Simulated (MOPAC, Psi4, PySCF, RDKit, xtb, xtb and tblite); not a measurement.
Internal rotation in SMILES COc1ccc([SeH])s1 (C5H6OSSe). Scanned: dihedral S8–C6–Se7–H14; all other coordinates were relaxed at GFN2-xTB. Points at φ and −φ are mirror images.

Geometry of the scan point at 100° (Å):
```
14

C     -2.4527     0.9911    -0.1734
O     -1.9291    -0.2889     0.0963
C     -0.5942    -0.4050     0.1355
C      0.0878    -1.5636     0.3735
C      1.4843    -1.3850     0.3541
C      1.8617    -0.0978     0.1295
Se     3.6316     0.5768    -0.0556
S      0.4784     0.9394    -0.1122
H     -3.5351     0.8828    -0.1694
H     -2.1483     1.7099     0.5944
H     -2.1194     1.3543    -1.1511
H     -0.4022    -2.5019     0.5518
H      2.1910    -2.1804     0.5101
H      3.8797     0.7451     1.3675
```

Methods: GFN2-xTB (xtb and tblite); PBE0/def2-SVP // GFN2-xTB (Psi4); PBE0-D3(BJ)/def2-SVP // GFN2-xTB (Psi4); PBE/def2-SVP // GFN2-xTB (Psi4); PBE-D3(BJ)/def2-SVP // GFN2-xTB (Psi4); UFF // GFN2-xTB (RDKit); PM6, restricted, heats of formation // GFN2-xTB (MOPAC); PM7, restricted, heats of formation // GFN2-xTB (MOPAC); GFN1-xTB // GFN2-xTB (xtb); RKS-B3LYP/6-31G* = restricted B3LYP/6-31G*, spherical d, density fitting // GFN2-xTB in PySCF; RHF/6-31G* = restricted Hartree-Fock/6-31G*, spherical d, density fitting // GFN2-xTB (PySCF); RKS-LDA (SVWN5)/6-31G* = restricted LDA (SVWN5)/6-31G*, spherical d, density fitting // GFN2-xTB (PySCF); RKS-B3LYP/LANL2DZ = restricted B3LYP/LANL2DZ, with its core potentials past Ne // GFN2-xTB run with PySCF.

Least-squares fit of E(φ) = a0 + Σ (a_n cos nφ + b_n sin nφ), n = 1 to 4, to the 18 scan points, in kcal/mol above the lowest point of each profile (levels whose profile four harmonics don't fit are not listed):

| method | a0 | a1 | b1 | a2 | b2 | a3 | b3 | a4 | b4 | rms of fit |
|---|---|---|---|---|---|---|---|---|---|---|
| GFN2-xTB | 0.32 | -0.23 | 0.00 | -0.25 | 0.00 | 0.18 | 0.00 | -0.01 | 0.00 | 0.00 |
| PBE0/def2-SVP | 1.83 | -0.31 | 0.00 | 1.81 | 0.00 | 0.12 | 0.00 | -0.04 | 0.00 | 0.01 |
| PBE0-D3(BJ)/def2-SVP | 1.82 | -0.32 | 0.00 | 1.80 | 0.00 | 0.12 | 0.00 | -0.04 | 0.00 | 0.01 |
| PBE/def2-SVP | 1.74 | -0.31 | 0.00 | 1.73 | 0.00 | 0.12 | 0.00 | -0.02 | 0.00 | 0.01 |
| PBE-D3(BJ)/def2-SVP | 1.72 | -0.32 | 0.00 | 1.71 | 0.00 | 0.12 | 0.00 | -0.01 | 0.00 | 0.01 |
| UFF | 3.13 | -0.08 | 0.00 | 3.16 | 0.00 | -0.25 | 0.00 | -0.02 | 0.00 | 0.02 |
| PM6 | 0.48 | 0.04 | 0.00 | 0.49 | 0.00 | 0.05 | 0.00 | 0.00 | 0.00 | 0.00 |
| PM7 | 0.63 | -0.23 | 0.00 | 0.62 | 0.00 | 0.06 | 0.00 | 0.02 | 0.00 | 0.01 |
| GFN1-xTB | 0.86 | -0.08 | 0.00 | -0.84 | 0.00 | 0.12 | 0.00 | 0.03 | 0.00 | 0.00 |
| RKS-B3LYP/6-31G* | 2.09 | -0.28 | 0.00 | 2.06 | 0.00 | 0.17 | 0.00 | -0.04 | 0.00 | 0.01 |
| RHF/6-31G* | 2.40 | -0.32 | 0.00 | 2.34 | 0.00 | 0.18 | 0.00 | -0.08 | 0.00 | 0.01 |
| RKS-LDA (SVWN5)/6-31G* | 2.07 | -0.29 | 0.00 | 2.03 | 0.00 | 0.19 | 0.00 | -0.04 | 0.00 | 0.02 |
| RKS-B3LYP/LANL2DZ | 2.02 | -0.18 | 0.00 | 2.04 | 0.00 | 0.12 | 0.00 | -0.04 | 0.00 | 0.02 |
